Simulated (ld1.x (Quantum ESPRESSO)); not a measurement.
# Building the RRKJ potential for Eu (Z = 63) (PBEsol, scalar-relativistic).

The input file (ld1.x (Quantum ESPRESSO) 7.5):

```
&input
   title='Eu', zed=63., rel=1, dft='PBESOL', iswitch=3,
   config='[Xe] 4f7 5d0 6s2 6p0',
   nld=4, rlderiv=2.65, eminld=-5.0, emaxld=5.0, deld=0.02
 /
 &inputp
   pseudotype=2, tm=.false., lloc=0,
   nlcc=.false.,
   file_pseudopw='Eu.UPF', file_wfcaegen='ae.wfc', file_wfcncgen='nc.wfc', file_beta='beta', file_chi='chi'
 /
4
5P  2  1   6.00   0.00  2.45  2.45  0.0
5D  3  2   0.00   0.00  2.45  2.45  0.0
4F  4  3   7.00   0.00  0.75  0.75  0.0
5S  1  0   2.00   0.00  2.40  2.40  0.0
 &test
   configts(1)='4f7 5s2 5p6 5d0 6s2 6p0'
 /
```

Command:

```bash
ld1.x < Eu.in > Eu.out
```

The program printed (shortened: banner, matrices, multipoles, cross overlaps and the repeated all-electron block are left out):

```
Program LD1 v.7.5
     --------------------------- All-electron run ----------------------------

     Eu
     scalar relativistic calculation

     atomic number is 63.00
     dft =PBESOL   lsd =0 sic =0 latt =0  beta=0.20 tr2=1.0E-14
     Exchange-correlation= PBESOL
                           (   1   4  10   8   0   0   0)
     mesh =1261 r(mesh) = 100.16965 a.u. xmin = -7.00 dx = 0.01250
     1 Ry =  13.60569312 eV, c = 137.03599908

     n l     nl                  e(Ry)          e(Ha)          e(eV)
     1 0     1S 1( 2.00)     -3553.7309     -1776.8654    -48350.9715
     2 0     2S 1( 2.00)      -583.5895      -291.7948     -7940.1398
     2 1     2P 1( 6.00)      -520.0039      -260.0019     -7075.0130
     3 0     3S 1( 2.00)      -128.4046       -64.2023     -1747.0340
     3 1     3P 1( 6.00)      -108.6199       -54.3100     -1477.8492
     4 0     4S 1( 2.00)       -25.4729       -12.7365      -346.5767
     4 1     4P 1( 6.00)       -18.9645        -9.4823      -258.0254
     3 2     3D 1(10.00)       -82.1628       -41.0814     -1117.8816
     5 0     5S 1( 2.00)        -3.2852        -1.6426       -44.6975
     5 1     5P 1( 6.00)        -1.7487        -0.8743       -23.7917
     4 2     4D 1(10.00)        -9.9012        -4.9506      -134.7128
     4 3     4F 1( 7.00)        -0.2026        -0.1013        -2.7562
     5 2     5D 1( 0.00)        -0.1157        -0.0579        -1.5748
     6 0     6S 1( 2.00)        -0.2676        -0.1338        -3.6408
     6 1     6P 1( 0.00)        -0.0867        -0.0433        -1.1793

     final scf error:  7.2E-15 reached in  32 iterations

     Etot =  -21680.610364 Ry,  -10840.305182 Ha, -294979.731335 eV

     Ekin =   23227.303023 Ry,   11613.651512 Ha,  316023.557007 eV
     Encl =  -52855.098254 Ry,  -26427.549127 Ha, -719130.246825 eV
     Eh   =    8423.628362 Ry,    4211.814181 Ha,  114609.302478 eV
     Exc  =    -476.443496 Ry,    -238.221748 Ha,   -6482.343996 eV

     normalization and overlap integrals

     s(1S/1S) =  1.000000  <r> =   0.0223  <r2> =    0.0007  r(max) =   0.0142
     s(2S/2S) =  1.000000  <r> =   0.0951  <r2> =    0.0107  r(max) =   0.0806
     s(2P/2P) =  1.000000  <r> =   0.0839  <r2> =    0.0086  r(max) =   0.0652
     s(3S/3S) =  1.000000  <r> =   0.2497  <r2> =    0.0712  r(max) =   0.2304
     s(3P/3P) =  1.000000  <r> =   0.2481  <r2> =    0.0713  r(max) =   0.2247
     s(4S/4S) =  1.000000  <r> =   0.5662  <r2> =    0.3618  r(max) =   0.5256
     s(4P/4P) =  1.000000  <r> =   0.5996  <r2> =    0.4089  r(max) =   0.5526
     s(3D/3D) =  1.000000  <r> =   0.2260  <r2> =    0.0600  r(max) =   0.1839
     s(5S/5S) =  1.000000  <r> =   1.3804  <r2> =    2.1459  r(max) =   1.2298
     s(5P/5P) =  1.000000  <r> =   1.6302  <r2> =    3.0283  r(max) =   1.4111
     s(4D/4D) =  1.000000  <r> =   0.6543  <r2> =    0.4971  r(max) =   0.5737
     s(4F/4F) =  1.000001  <r> =   0.9775  <r2> =    1.3478  r(max) =   0.5956
     s(5D/5D) =  1.000000  <r> =   3.3501  <r2> =   14.2201  r(max) =   2.1584
     s(6S/6S) =  1.000000  <r> =   4.2464  <r2> =   20.4952  r(max) =   3.6034
     s(6P/6P) =  1.000000  <r> =   5.9634  <r2> =   41.0214  r(max) =   4.8640

     ------------------------ End of All-electron run ------------------------

     --------------------- Generating NC pseudopotential ---------------------

      Generating local pot.: lloc=0, matching radius rcloc =   2.4000

      Wfc   5P  rcut= 2.477  Estimated cut-off energy=       29.93 Ry
      This function has    0 nodes for 0 < r <    2.477

      Wfc   5D  rcut= 2.477  Estimated cut-off energy=       37.61 Ry
      This function has    0 nodes for 0 < r <    2.477

      Wfc   4F  rcut= 0.746  Estimated cut-off energy=      526.33 Ry
      This function has    0 nodes for 0 < r <    0.746

     ------------------- End of pseudopotential generation -------------------

     Computing logarithmic derivative in   2.65285
     Message from routine compute phi:
     negative determinant

      ld=  -0.669488 f2ae -1.453796 faenor  0.611443
     Message from routine compute phi:
     negative determinant

      ld=  -0.162151 f2ae  0.081555 faenor  0.565437
     Message from routine run_pseudo:
     Warning: convergence not achieved
     Computing logarithmic derivative in   2.65285
     Computing the partial wave expansion
       no projector for channel:   0
     R is outside the sphere for l=    1 j= 0.00
     R is outside the sphere for l=    2 j= 0.00
     R is outside the sphere for l=    3 j= 0.00

     ---------------------- Testing the pseudopotential ----------------------

     Eu
     scalar relativistic calculation

     atomic number is 63.00   valence charge is 17.00
     dft =PBESOL   lsd =0 sic =0 latt =0  beta=0.20 tr2=1.0E-14
     mesh =1261 r(mesh) = 100.16965 xmin = -7.00 dx = 0.01250

     n l     nl             e AE (Ry)        e PS (Ry)    De AE-PS (Ry)
     4 3     4F   1( 7.00)       -0.20258       -0.16704       -0.03554  !
     1 0     5S   1( 2.00)       -3.28520       -3.25295       -0.03225  !
     2 1     5P   1( 6.00)       -1.74866       -1.71975       -0.02891  !
     3 2     5D   1( 0.00)       -0.11575       -0.09965       -0.01610  !
     2 0     6S   1( 2.00)       -0.26760       -0.35524        0.08765  !
     3 1     6P   1( 0.00)       -0.08668       -0.07343       -0.01324  !

     eps = 1.2E-11  iter =201

     Etot =  -21680.610364 Ry,  -10840.305182 Ha, -294979.731335 eV
     Etotps =  -195.368616 Ry,     -97.684308 Ha,   -2658.125433 eV

     Ekin =     238.498969 Ry,     119.249485 Ha,    3244.943785 eV
     Encl =    -404.361645 Ry,    -202.180822 Ha,   -5501.620447 eV
     Ehrt =     183.245012 Ry,      91.622506 Ha,    2493.175403 eV
     Ecxc =     -21.279571 Ry,     -10.639786 Ha,    -289.523313 eV
     Epseu=    -191.471382 Ry,     -95.735691 Ha,   -2605.100861 eV

     ---------------------- End of pseudopotential test ----------------------
```

Generation and configuration tests took about 5.4 s on one core of a shared server CPU.
